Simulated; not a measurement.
Someone proposes this structure and relaxes it. CHCl, start shape: linear.

```xyz
3

C      0.0000     0.0000     0.2299
H      0.0000     0.0000     1.2696
Cl     0.0000     0.0000    -1.4995
```
Charge 0, spin multiplicity 1.

### Question
Does this structure survive relaxation with frozen-core CCSD(T)/def2-TZVP, restricted as run, and what comes out?

### Answer
After 5 energy evaluations the energy has fallen by 6.04 kcal/mol and the intended bonds are there, in a shape that is linear. The end point (C∞v): saddle of order 1 or more (1415i, 35i cm⁻¹; values under 40i may be noise). The lowest imaginary mode moves mainly H2. The symmetry of the start probably held the run here.
Pushed off the saddle, the structure relaxes by a further 51.5 kcal/mol and now the bonds are those of the previous point, in a shape that is bent, 102° (now against before: C–Cl 1.70 against 1.60 Å; C–H 1.11 against 1.07 Å; sorted bond angles differing by up to 78°). The end point (Cs): minimum.

Final geometry:
```xyz
3

C      0.4695     0.0000     0.2986
H     -0.4277     0.0000     0.9564
Cl    -0.2176     0.0000    -1.2550
```

The log notes that the restricted HF determinant, a minimum among restricted ones, is lowered by spin polarisation, as is common in HF with low-lying triplets, stretched bonds or diradicals. The multiplicity was held at 1; other spin states were not compared, and one may lie lower. At the first point: This linear structure has bending modes that are not degenerate, as happens for one component of a Π or Δ state; one real determinant describes such a state only in part, and the triplet of the same configuration is expected lower. Bonds are judged by distance (1.2 times the sum of covalent radii, 1.32 for bridging hydrogen, 1.5 where pieces are held stiffly; atoms across a flat four-ring of two O, N, S or halogen bridges, and doubly bridged s-block atoms, are not joined).
